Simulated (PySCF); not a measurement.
## Static response to an electric field

Species: C2H8N2Si2.
Atom-mapped SMILES: `[N:1]#[C:2][CH2:3][SiH2:4][SiH2:5][NH2:6]` (hydrogens: H7, H8 on C3; H9, H10 on Si4; H11, H12 on Si5; H13, H14 on N6)

Structure used (GFN2-xTB), in Å, numbered top down from 1:
```
atom  x, y, z in Å
N1    -1.2782    1.6444   -1.8417
C2    -1.4402    0.6383   -1.3164
C3    -1.5883   -0.5902   -0.6168
Si4   -0.7352   -0.4640    1.1151
Si5    1.4901    0.1229    0.9065
N6     1.7773    0.3655   -0.7739
H7    -2.6497   -0.8184   -0.5154
H8    -1.1208   -1.3826   -1.2027
H9    -1.5656    0.4860    1.8697
H10   -1.0000   -1.7839    1.7073
H11    1.8161    1.2681    1.7784
H12    2.4228   -0.9513    1.2657
H13    1.1497    0.9508   -1.3047
H14    2.7213    0.5142   -1.0933
```

Level: CAM-B3LYP/def2-SVPD (PySCF), static field, nuclei fixed, core orbitals frozen in the response. The polarisability tensor in these axes (au):

```
x   92.82  3.63  3.03
y    3.63 84.07 -8.39
z    3.03 -8.39 88.96
```

Q: Give the principal values, the mean and the anisotropy Δα = √{½[(α1 − α2)² + (α2 − α3)² + (α1 − α3)²]}.

A: Principal values 76.41, 94.13 and 95.30 au; mean 88.62 au = 13.13 Å³ = 14.61 × 10⁻⁴⁰ C²·m²/J; Δα = 18.34 au (21 % of the mean).

Q: What is the dipole moment, and where does it point?

A: (0.39, -2.44, 1.38) D, 2.83 D in size, pointing from the negative to the positive side. Measured along this direction, the outermost atoms are N1 at the negative end and H10 at the positive end.

Q: Orientational against electronic polarisability at 250 K (dilute gas, rigid molecules)?

A: In Gaussian units μ²/3kT = 77.44 Å³ against 13.13 Å³, a ratio of 5.90; the Debye molar polarisation (4π/3)N_A(α + μ²/3kT) is 228.5 cm³/mol, leaving out the vibrational part.

Q: Molar refractivity from α?

A: Lorentz–Lorenz: R = (4π/3)N_A α = 2.5225 cm³/(mol·Å³) × 13.13 Å³ = 33.1 cm³/mol, in the limit of long wavelengths.

Q: Give the eigenvalues of the traceless quadrupole moment Θ = ½Σq(3rr − r²1), origin at the centre of nuclear charge.

A: -15.24, 2.00, 13.23 D·Å. The values depend on the origin, since the dipole doesn't vanish. The electronic extent ⟨r²⟩ about the same centre is 1019 bohr², a root-mean-square distance of 2.15 Å for the 62 electrons.

Isolated species at its GFN2-xTB geometry (one conformer only).

Run time: the TDDFT CAM-B3LYP/def2-SVPD run behind this (14 atoms in its input) took 28 s of wall time on one thread (processor not recorded).
